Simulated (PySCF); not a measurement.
Isomers of C3H7BO2, mass 86.054 u with the commonest isotopes. Method: PBE0-D3(BJ)/def2-SVP geometry optimisation, gas phase (PySCF). One conformer each, none proved a minimum here; rigid rotors.

**Question.** Order these by radius of gyration √(Σ m r²/M), smallest first.
A. `[CH2:1]=[CH:2][CH2:3][B:4]([OH:5])[OH:6]` with C1–C2–C3–B4 -110°, C2–C3–B4–O5 -70°, C3–B4–O5–H 177°, C3–B4–O6–H -178°
B. `[OH:1][B:2]([OH:3])[CH:4]1[CH2:5][CH2:6]1` with H–O1–B2–O3 0°, O1–B2–O3–H 180°, O1–B2–C4–C5 34°
C. `[BH2:1][CH:2]1[O:3][CH2:4][CH2:5][O:6]1` with H–B1–C2–O3 30° and -159°, B1–C2–O3–C4 169°, C2–O3–C4–C5 -19°, O3–C4–C5–O6 -3°, C4–C5–O6–C2 25°

**Answer.** C (1.548 Å), B (1.726 Å), A (1.863 Å).

**Question.** Order these by rotational constant A, largest first.
A. `[CH2:1]=[CH:2][CH2:3][B:4]([OH:5])[OH:6]` with C1–C2–C3–B4 -110°, C2–C3–B4–O5 -70°, C3–B4–O5–H 177°, C3–B4–O6–H -178°
B. `[OH:1][B:2]([OH:3])[CH:4]1[CH2:5][CH2:6]1` with H–O1–B2–O3 0°, O1–B2–O3–H 180°, O1–B2–C4–C5 34° (cyclopropylboronic acid)
C. `[BH2:1][CH:2]1[O:3][CH2:4][CH2:5][O:6]1` with H–B1–C2–O3 30° and -159°, B1–C2–O3–C4 169°, C2–O3–C4–C5 -19°, O3–C4–C5–O6 -3°, C4–C5–O6–C2 25°

**Answer.** C (7341 MHz), B (6856 MHz), A (6341 MHz).

**Question.** Order these by rotational constant C, largest first.
A. `[OH:1][B:2]([OH:3])[CH:4]1[CH2:5][CH2:6]1` with H–O1–B2–O3 0°, O1–B2–O3–H 180°, O1–B2–C4–C5 34° (cyclopropylboronic acid)
B. `[BH2:1][CH:2]1[O:3][CH2:4][CH2:5][O:6]1` with H–B1–C2–O3 30° and -159°, B1–C2–O3–C4 169°, C2–O3–C4–C5 -19°, O3–C4–C5–O6 -3°, C4–C5–O6–C2 25°
C. `[CH2:1]=[CH:2][CH2:3][B:4]([OH:5])[OH:6]` with C1–C2–C3–B4 -110°, C2–C3–B4–O5 -70°, C3–B4–O5–H 177°, C3–B4–O6–H -178°

**Answer.** B (2534 MHz), A (2136 MHz), C (1822 MHz).

```csv
SMILES,point group,Ia (u·Å²),Ib (u·Å²),Ic (u·Å²),κ,μa (D),μb (D),μc (D)
BC1OCCO1,near Cs,68.85,144.13,199.46,-0.60,1.63,0.05,0.80
C=CCB(O)O,C1,79.70,240.46,277.42,-0.88,2.77,0.09,1.20
OB(O)C1CC1,Cs,73.71,202.15,236.60,-0.85,0.38,1.31,0.00
```

Time and hardware: 3 timed runs behind this (PBE0-D3(BJ)/def2-SVP geometry optimisation; inputs of 13 atoms) needed 22 to 84 s of wall time each, on one thread of various Arm Neoverse and Intel Xeon processors. The hosts were shared with other jobs, which can slow a run.
